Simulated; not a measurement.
Reactions of `C[SiH2][N]([GeH3])[SiH](C)C`.

Calculated with an electronic-structure code (gas phase, PBE0-D4/def2-TZVP geometries, no zero-point term in ΔE). CBS: MP2 limit from def2 TZ/QZ plus the TZ coupled-cluster correction, frozen cores. This one scheme is used for every species, atoms too. For atomizations the MP2-based limit and the directly extrapolated one differ by several kJ/mol either way, and by 10 to 25 for some Ge, Se and Sn compounds, so smaller differences from it don't rank the levels. Functionals use def2-TZVPP. No spin–orbit coupling; open shells (•) take unrestricted orbitals. Spin–orbit coupling would lower the free atoms: a little for C, Si; clearly for Ge. def2 core potentials past Kr. For Ge, I, Te outer-core shells are correlated without core-valence functions, so the limit isn't a true one: a few kJ/mol of doubt a bond, and 10 to 20 or more in all where bonds break to atoms. Scalar relativity is left out up to krypton. One conformer a species, not always the lowest.

| reaction | B2PLYP (eV) | CCSD(T)/CBS(def2) (eV) |
| --- | --- | --- |
| `C[SiH2][N]([GeH3])[SiH](C)C` → `C[Si](C)(C)[N]([SiH3])[GeH3]` | 0.03 | 0.01 |
| `C[SiH2][N]([GeH3])[SiH](C)C` + HI → `C[SiH](C)I` + `C[SiH2][NH][GeH3]` | -0.34 | -0.28 |
| `C[SiH2][N]([GeH3])[SiH](C)C` + HCl → `C[SiH](C)[N]([GeH3])[SiH2]Cl` + CH₄ | -1.23 | -1.20 |
| `C[SiH2][N]([GeH3])[SiH](C)C` + `B[C](=C)[AlH2]` → `C=[C]([AlH2])[GeH3]` + `BN([SiH2]C)[SiH](C)C` | -0.93 | -0.92 |
| `C[SiH2][N]([GeH3])[SiH](C)C` + `Bc1ccccc1` → `B[SiH](C)C` + `C[SiH2][N]([GeH3])c1ccccc1` | 1.84 | 1.83 |
| `C[SiH2][N]([GeH3])[SiH](C)C` → 3 C• + Ge• + 15 H• + N• + 2 Si• | 78.99 | 80.16 |
| `C[SiH2][N]([GeH3])[SiH](C)C` + H₂Te → `C[SiH](C)[TeH]` + `C[SiH2][NH][GeH3]` | 0.01 | 0.06 |
| `C[SiH2][N]([GeH3])[SiH](C)C` + `FB(S)[SiH2][SiH3]` → `C[SiH2]B(F)S` + `C[SiH](C)[N]([GeH3])[SiH2][SiH3]` | 0.19 | 0.17 |
| `C[SiH2][N]([GeH3])[SiH](C)C` + PH₃ → `C[SiH](C)P` + `C[SiH2][NH][GeH3]` | 0.46 | 0.54 |
| `C[SiH2][N]([GeH3])[SiH](C)C` + SiH₄ → `C[SiH](C)[N]([GeH3])[SiH2][SiH3]` + CH₄ | 0.04 | 0.02 |

Largest T1 diagnostic: 0.015, for `FB(S)[SiH2][SiH3]`.

Wall times of runs on species here (2 to 23 atoms): PBE0-D4/def2-TZVPP single point (22 runs), 0.2 to 9.5 s each on 2 to 6 threads, plus one NVIDIA H100 GPU for 6 of the runs; PBE0-D4/def2-TZVP relaxation (22 runs), 0.65 s to 2.1 min each on 2 to 6 threads, plus one NVIDIA H100 GPU for 6 of the runs; CCSD(T)/def2-TZVPP single point (22 runs), 0.25 s to 27 min each on 2 to 6 threads, plus one NVIDIA H100 GPU for 6 of the runs; PBE0-D4/def2-TZVP vibrational analysis (14 runs), 1.5 s to 6.2 min each on 2 to 4 threads. They ran on various AMD EPYC, Arm Neoverse and Intel Xeon processors (where recorded). Some hosts and some GPUs were shared with other jobs. The program was a development build.
